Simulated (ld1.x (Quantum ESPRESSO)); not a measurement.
## Building the ultrasoft potential for oxygen (O) (LDA (PZ), non-relativistic).

ld1.x (Quantum ESPRESSO) 7.5 was run on this input:

```
&input
   title='O', zed=8., rel=0, dft='PZ', iswitch=3,
   config='[He] 2s2 2p2.5 3d-2',
   nld=3, rlderiv=2.30, eminld=-6.0, emaxld=5.0, deld=0.02
 /
 &inputp
   pseudotype=3, tm=.true., lloc=-1, rcloc=1.55,
   nlcc=.true., new_core_ps=.true.,
   which_augfun='PSQ', rmatch_augfun_nc=.true.,
   file_pseudopw='O.UPF', file_wfcaegen='ae.wfc', file_wfcncgen='nc.wfc', file_beta='beta', file_chi='chi', file_wfcusgen='us.wfc'
 /
5
2S  1  0   2.00   0.00  0.75  1.00  0.0
2S  1  0   0.00   1.50  0.75  1.00  0.0
2P  2  1   2.50   0.00  1.70  2.10  0.0
2P  2  1   0.00  -1.25  1.70  2.10  0.0
3D  3  2  -2.00   0.30  1.15  1.50  0.0
 &test
   configts(1)='2s2 2p2.5'
 /
```

Command:

```bash
ld1.x < O.in > O.out
```

Output (shortened: banner, matrices, multipoles, cross overlaps and the repeated all-electron block are left out):

```
Program LD1 v.7.5

     !!!!!!!!!!!!!!!!!!! WARNING !!!!!!!!!!!!!!!!!!!!!!!
     Message from routine ld1_readin:
     US requires at least two energies per channel 3D
     !!!!!!!!!!!!!!!!!!!!!!!!!!!!!!!!!!!!!!!!!!!!!!!!!!!
     --------------------------- All-electron run ----------------------------

     O

     atomic number is  8.00
     dft =PZ   lsd =0 sic =0 latt =0  beta=0.20 tr2=1.0E-14
     Exchange-correlation= PZ
                           (   1   1   0   0   0   0   0)
     mesh =1095 r(mesh) =  99.04343 a.u. xmin = -7.00 dx = 0.01250
     1 Ry =  13.60569312 eV

     n l     nl                  e(Ry)          e(Ha)          e(eV)
     1 0     1S 1( 2.00)       -39.7438       -19.8719      -540.7423
     2 0     2S 1( 2.00)        -3.5513        -1.7756       -48.3177
     2 1     2P 1( 2.50)        -2.4686        -1.2343       -33.5864

     final scf error:  5.6E-15 reached in  21 iterations

     Etot =    -146.652611 Ry,     -73.326306 Ha,   -1995.310422 eV

     Ekin =     146.039107 Ry,      73.019554 Ha,    1986.963279 eV
     Encl =    -336.977035 Ry,    -168.488518 Ha,   -4584.806134 eV
     Eh   =      58.387232 Ry,      29.193616 Ha,     794.398757 eV
     Exc  =     -14.101915 Ry,      -7.050957 Ha,    -191.866325 eV

     normalization and overlap integrals

     s(1S/1S) =  1.000000  <r> =   0.2008  <r2> =    0.0544  r(max) =   0.1298
     s(2S/2S) =  1.000000  <r> =   1.0629  <r2> =    1.3504  r(max) =   0.8462
     s(2P/2P) =  1.000000  <r> =   1.0508  <r2> =    1.3928  r(max) =   0.7562

     ------------------------ End of All-electron run ------------------------

     --------------------- Generating US pseudopotential ---------------------

      Generating local potential from pseudized AE potential:
      Matching radius rcloc =   1.5500

      Local pseudo, rcloc= 1.561 Estimated cut-off energy=     9.44 Ry

      Computing core charge for nlcc:

       r > 0.35 : true rho core
      Core charge pseudized with two Bessel functions
      Integrated core pseudo-charge :   1.33
      Wfc-us  2S rcutus= 0.996  Estimated cut-off energy=    46.54 Ry
      Wfc-us  2S rcutus= 0.996  Estimated cut-off energy=    61.71 Ry
      Wfc-us  2P rcutus= 2.108  Estimated cut-off energy=    18.92 Ry
      Wfc-us  2P rcutus= 2.108  Estimated cut-off energy=    35.89 Ry
      Wfc-us  3D rcutus= 1.485  Estimated cut-off energy=    47.91 Ry

     Q pseudized with Bessel functions
     Expected ecutrho=     583.0093 due to l1=  0   l2=  2

     ------------------- End of pseudopotential generation -------------------

     Computing logarithmic derivative in   2.28606
     Computing logarithmic derivative in   2.28606
     Computing the partial wave expansion
     R is outside the sphere for l=    0 j= 0.00
     R is outside the sphere for l=    0 j= 0.00
     R is outside the sphere for l=    1 j= 0.00
     R is outside the sphere for l=    1 j= 0.00
     R is outside the sphere for l=    2 j= 0.00

     ---------------------- Testing the pseudopotential ----------------------

     O

     atomic number is  8.00   valence charge is  6.00
     dft =PZ   lsd =0 sic =0 latt =0  beta=0.20 tr2=1.0E-14
     mesh =1095 r(mesh) =  99.04343 xmin = -7.00 dx = 0.01250

     n l     nl             e AE (Ry)        e PS (Ry)    De AE-PS (Ry)
     1 0     2S   1( 2.00)       -3.55128       -3.55128        0.00000
     2 1     2P   1( 2.50)       -2.46855       -2.46855        0.00000

     eps = 2.9E-25  iter =  1

     Etot =    -146.652611 Ry,     -73.326306 Ha,   -1995.310422 eV
     Etotps =   -33.186379 Ry,     -16.593190 Ha,    -451.523692 eV

     Ekin =       7.526979 Ry,       3.763489 Ha,     102.409764 eV
     Encl =     -51.615900 Ry,     -25.807950 Ha,    -702.270091 eV
     Ehrt =      17.337500 Ry,       8.668750 Ha,     235.888704 eV
     Ecxc =      -9.307713 Ry,      -4.653856 Ha,    -126.637886 eV
     (Ecc =      -3.937313 Ry,      -1.968656 Ha,     -53.569870 eV)
     Epseu=       2.872755 Ry,       1.436377 Ha,      39.085817 eV

     ---------------------- End of pseudopotential test ----------------------
```

Generation and configuration tests took about 1 s on one core of a shared server CPU.

Transferability test of the new file with ld1.x, input:

```
&input
   title='O', zed=8., rel=0, dft='PZ', iswitch=2,
   config='[He] 2s2 2p2.5 3d-2'
 /
 &test
   file_pseudo='O.UPF', nconf=10,
   configts(1)='2s2 2p2.5',
   configts(2)='2s2 2p4',
   configts(3)='2s2 2p3',
   configts(4)='2s2 2p2',
   configts(5)='2s2 2p3.5',
   configts(6)='2s1 2p5',
   configts(7)='2s2 2p1',
   configts(8)='2s1 2p4',
   configts(9)='2s2 2p2.5', lsdts(9)=1,
   configts(10)='2s2 2p4', lsdts(10)=1
 /
```

```bash
ld1.x < O.test.in > O.test.out
```

Pseudopotential blocks of its output, shortened (energy terms left out; the distinct warnings before each block abridged to one line each):

```
     ---------------------- Testing the pseudopotential ----------------------

     n l     nl             e AE (Ry)        e PS (Ry)    De AE-PS (Ry)
     1 0     2S   1( 2.00)       -3.55128       -3.55128        0.00000
     2 1     2P   1( 2.50)       -2.46855       -2.46855        0.00000

     eps = 2.5E-22  iter =  1

     Etot =    -146.652611 Ry,     -73.326306 Ha,   -1995.310422 eV
     Etotps =   -33.186379 Ry,     -16.593190 Ha,    -451.523692 eV

     ---------------------- End of pseudopotential test ----------------------

          BEWARE! Errors in PS-KS equations
     Warning: n=1, l=0 expected 0 nodes, found 1
     Warning: n=2, l=1 expected 0 nodes, found 1
     ---------------------- Testing the pseudopotential ----------------------

     n l     nl             e AE (Ry)        e PS (Ry)    De AE-PS (Ry)
     1 0     2S   1( 2.00)       -1.74241       -2.01544        0.27302  !
     2 1     2P   1( 4.00)       -0.67659       -0.67659        0.00000

     eps = 2.7E-25  iter =  6

     Etot =    -148.938663 Ry,     -74.469332 Ha,   -2026.413745 eV
     Etotps =   -10.674545 Ry,      -5.337273 Ha,    -145.234587 eV
     dEtot_ae =      -2.286052 Ry
     dEtot_ps =      22.511834 Ry,   Delta E=     -24.797886 Ry

     ---------------------- End of pseudopotential test ----------------------

          ---------------------- Testing the pseudopotential ----------------------

     n l     nl             e AE (Ry)        e PS (Ry)    De AE-PS (Ry)
     1 0     2S   1( 2.00)       -2.89182       -2.89734        0.00552  !
     2 1     2P   1( 3.00)       -1.80766       -1.81598        0.00832  !

     eps = 2.4E-16  iter = 11

     Etot =    -147.719198 Ry,     -73.859599 Ha,   -2009.822082 eV
     Etotps =   -34.254754 Ry,     -17.127377 Ha,    -466.059674 eV
     dEtot_ae =      -1.066587 Ry
     dEtot_ps =      -1.068375 Ry,   Delta E=       0.001788 Ry

     ---------------------- End of pseudopotential test ----------------------

          ---------------------- Testing the pseudopotential ----------------------

     n l     nl             e AE (Ry)        e PS (Ry)    De AE-PS (Ry)
     1 0     2S   1( 2.00)       -4.25973       -4.26118        0.00145
     2 1     2P   1( 2.00)       -3.18653       -3.18519       -0.00134

     eps = 4.8E-16  iter =  7

     Etot =    -145.241149 Ry,     -72.620574 Ha,   -1976.106497 eV
     Etotps =   -31.775489 Ry,     -15.887744 Ha,    -432.327551 eV
     dEtot_ae =       1.411462 Ry
     dEtot_ps =       1.410890 Ry,   Delta E=       0.000572 Ry

     ---------------------- End of pseudopotential test ----------------------

          BEWARE! Errors in PS-KS equations
     ---------------------- Testing the pseudopotential ----------------------

     n l     nl             e AE (Ry)        e PS (Ry)    De AE-PS (Ry)
     1 0     2S   1( 2.00)       -2.28636       -2.82273        0.53637  !
     2 1     2P   1( 3.50)       -1.20819       -1.20819        0.00000

     eps = 5.3E-26  iter =  6

     Etot =    -148.470484 Ry,     -74.235242 Ha,   -2020.043838 eV
     Etotps =   -13.811428 Ry,      -6.905714 Ha,    -187.914047 eV
     dEtot_ae =      -1.817873 Ry
     dEtot_ps =      19.374952 Ry,   Delta E=     -21.192824 Ry

     ---------------------- End of pseudopotential test ----------------------

          BEWARE! Errors in PS-KS equations
     ---------------------- Testing the pseudopotential ----------------------

     n l     nl             e AE (Ry)        e PS (Ry)    De AE-PS (Ry)
     1 0     2S   1( 1.00)       -1.77584       -1.54000       -0.23584  !
     2 1     2P   1( 5.00)       -0.70567       -0.70567        0.00000

     eps = 1.6E-20  iter =  4

     Etot =    -147.870666 Ry,     -73.935333 Ha,   -2011.882907 eV
     Etotps =    -9.005646 Ry,      -4.502823 Ha,    -122.528053 eV
     dEtot_ae =      -1.218055 Ry
     dEtot_ps =      24.180733 Ry,   Delta E=     -25.398789 Ry

     ---------------------- End of pseudopotential test ----------------------

          ---------------------- Testing the pseudopotential ----------------------

     n l     nl             e AE (Ry)        e PS (Ry)    De AE-PS (Ry)
     1 0     2S   1( 2.00)       -5.80851       -5.81601        0.00750  !
     2 1     2P   1( 1.00)       -4.78011       -4.76641       -0.01369  !

     eps = 5.4E-16  iter =  7

     Etot =    -141.274634 Ry,     -70.637317 Ha,   -1922.139321 eV
     Etotps =   -27.812784 Ry,     -13.906392 Ha,    -378.412202 eV
     dEtot_ae =       5.377977 Ry
     dEtot_ps =       5.373595 Ry,   Delta E=       0.004381 Ry

     ---------------------- End of pseudopotential test ----------------------

          ---------------------- Testing the pseudopotential ----------------------

     n l     nl             e AE (Ry)        e PS (Ry)    De AE-PS (Ry)
     1 0     2S   1( 1.00)       -2.90181       -2.91273        0.01092  !
     2 1     2P   1( 4.00)       -1.81333       -1.82808        0.01475  !

     eps = 3.6E-15  iter =  8

     Etot =    -146.632879 Ry,     -73.316440 Ha,   -1995.041959 eV
     Etotps =   -33.171740 Ry,     -16.585870 Ha,    -451.324518 eV
     dEtot_ae =       0.019732 Ry
     dEtot_ps =       0.014639 Ry,   Delta E=       0.005093 Ry

     ---------------------- End of pseudopotential test ----------------------

          ---------------------- Testing the pseudopotential ----------------------

     n l     nl             e AE (Ry)        e PS (Ry)    De AE-PS (Ry)
     1 0     2S   1( 1.00)       -3.67774       -3.68313        0.00539  !
     2 1     2P   1( 2.50)       -2.60030       -2.59752       -0.00277
     1 0     2S   2( 1.00)       -3.31654       -3.31426       -0.00228
     2 1     2P   2( 0.00)       -2.22607       -2.23563        0.00956  !

     eps = 4.1E-16  iter =  9

     Etot =    -146.881582 Ry,     -73.440791 Ha,   -1998.425725 eV
     Etotps =   -33.407739 Ry,     -16.703869 Ha,    -454.535442 eV
     dEtot_ae =      -0.228971 Ry
     dEtot_ps =      -0.221359 Ry,   Delta E=      -0.007611 Ry

     ---------------------- End of pseudopotential test ----------------------

          BEWARE! Errors in PS-KS equations
     ---------------------- Testing the pseudopotential ----------------------

     n l     nl             e AE (Ry)        e PS (Ry)    De AE-PS (Ry)
     1 0     2S   1( 1.00)       -1.82646       -2.13723        0.31077  !
     2 1     2P   1( 3.00)       -0.75788       -0.75788        0.00000
     1 0     2S   2( 1.00)       -1.60904       -1.85392        0.24488  !
     2 1     2P   2( 1.00)       -0.55023       -0.55023        0.00000

     eps = 1.1E-26  iter =  6

     Etot =    -149.042243 Ry,     -74.521121 Ha,   -2027.823017 eV
     Etotps =   -10.752332 Ry,      -5.376166 Ha,    -146.292935 eV
     dEtot_ae =      -2.389632 Ry
     dEtot_ps =      22.434047 Ry,   Delta E=     -24.823679 Ry

     ---------------------- End of pseudopotential test ----------------------
```
